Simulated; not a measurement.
Problem. The mean radii <r> (bohr) of the occupied orbitals of an atom or ion are listed with their occupations. Method: scalar-relativistic Kohn-Sham, r2SCAN, spin-polarised, spherical densities, finite nucleus; meta-GGA in the generalised Kohn-Sham scheme; Fermi nuclear charge, rms radius of each element as measured or else 0.836 A^(1/3) + 0.57 fm; computed with a radial shooting solver on a logarithmic mesh with Libxc functionals.

| orbital | occ. | <r> |
|---|---|---|
| 1s up | 1 | 0.01161 |
| 1s down | 1 | 0.01161 |
| 2s up | 1 | 0.04868 |
| 2s down | 1 | 0.04868 |
| 2p up | 3 | 0.04691 |
| 2p down | 3 | 0.04691 |
| 3s up | 1 | 0.1260 |
| 3s down | 1 | 0.1260 |
| 3p up | 3 | 0.1328 |
| 3p down | 3 | 0.1328 |
| 3d up | 5 | 0.1216 |
| 3d down | 5 | 0.1216 |
| 4s up | 1 | 0.2701 |
| 4s down | 1 | 0.2701 |
| 4p up | 3 | 0.2955 |
| 4p down | 3 | 0.2955 |
| 4d up | 5 | 0.3054 |
| 4d down | 5 | 0.3054 |
| 4f up | 7 | 0.2946 |
| 4f down | 7 | 0.2946 |
| 5s up | 1 | 0.5476 |
| 5s down | 1 | 0.5477 |
| 5p up | 3 | 0.6225 |
| 5p down | 3 | 0.6225 |
| 5d up | 5 | 0.7172 |
| 5d down | 5 | 0.7166 |
| 6s up | 1 | 1.206 |
| 6s down | 1 | 1.202 |
| 6p up | 3 | 1.530 |
| 6p down | 2 | 1.535 |
| 5f up | 7 | 1.033 |
| 5f down | 7 | 1.028 |
| 7s up | 1 | 3.253 |
| 7s down | 1 | 3.274 |

Name the element and its charge. Open shells, if any, are filled with parallel spins first.

Solution. Z = 102, nobelium, charge +1: No+ in [Hg] 5f14 6p5 7s2. The 1s radius gives Z: for a bare nucleus <r> = (2 gamma + 1)/(2Z) with gamma = sqrt(1 - (Z/c)^2), 0.01145 bohr for Z = 102, and screening makes it slightly larger (0.01161 here). The occupations add up to 101, and the charge is Z minus that.

The calculation behind this took 0.35 s of wall time on one thread (processor not recorded).
